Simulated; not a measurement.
The numbers below are computed, except where a source is named.
Species: Rn IV. Configuration: [Hg] 6p3. Code: a radial shooting solver on a logarithmic mesh with Libxc functionals. Model: scalar-relativistic Kohn-Sham, PBE, spin-polarised, spherical densities, point nucleus; open shells are filled with parallel spins first (spin-orbit coupling, left out, can overturn this in heavy ions). Some entries of the table are withheld. Estimate them.

orbital  occ.  eigenvalue (Ry)  <r^2> (bohr^2)
1s up       1        -7253.185       0.0003147
1s down     1        -7253.179       0.0003147
2s up       1        -1322.651        0.004747
2s down     1        -1322.649        0.004747
2p up       3        -1121.366        0.004119
2p down     3        -1121.362        0.004119
3s up       1        -326.1276         0.03045
3s down     1        -326.1239         0.03045
3p up       3        -269.2384         0.03196
3p down     3        -269.2343         0.03196
3d up       5        -214.8752         0.02652
3d down     5        -214.8714         0.02652
4s up       1        -79.51237          0.1434
4s down     1        -79.50627          0.1434
4p up       3        -60.89457          0.1654
4p down     3        -60.88810          0.1654
4d up       5        -40.48351          0.1832
4d down     5        -40.47625          0.1831
4f up       7        -18.23805          0.1962
4f down     7        -18.23002          0.1961
5s up       1        -17.12609          0.6604
5s down     1        -17.10857          0.6603
5p up       3        -11.69305          0.8514
5p down     3        -11.67526          0.8492
5d up       5         -5.69512             (1)
5d down     5         -5.65763             (2)
6s up       1         -3.81346           3.530
6s down     1         -3.64569           3.482
6p up       3         -2.61911           5.175
6p down     0         -2.42951           5.240

Answer. 
(1) 5d up <r^2> (bohr^2): 1.316
(2) 5d down <r^2> (bohr^2): 1.294

The run behind this took 0.51 s of wall time on one thread (processor not recorded).
